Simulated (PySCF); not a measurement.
# At2 at PBE0

Computed with PBE0; PySCF, scalar-relativistic core potentials, basis sets At cc-pVTZ-PP with ECP60.

For At2, the state is ¹Σg⁺ (singlet), closed shell and the bond length is 0.2838 nm. The harmonic wavenumber is 164 cm⁻¹. The force constant is 1.66 mdyn/Å and the rotational constant Be is 0.01993 cm⁻¹. The anharmonicity ωexe is 0.255 cm⁻¹. The vibration–rotation constant αe is 3.87e-05 cm⁻¹, the well depth De to At + At is 1.83 eV and the dissociation energy D0 is 1.82 eV. The HOMO–LUMO gap is 3.28 eV and the bond order (Mayer) is 1.12.

Spin–orbit coupling is left out, which matters for elements this heavy, above all for dissociation energies.
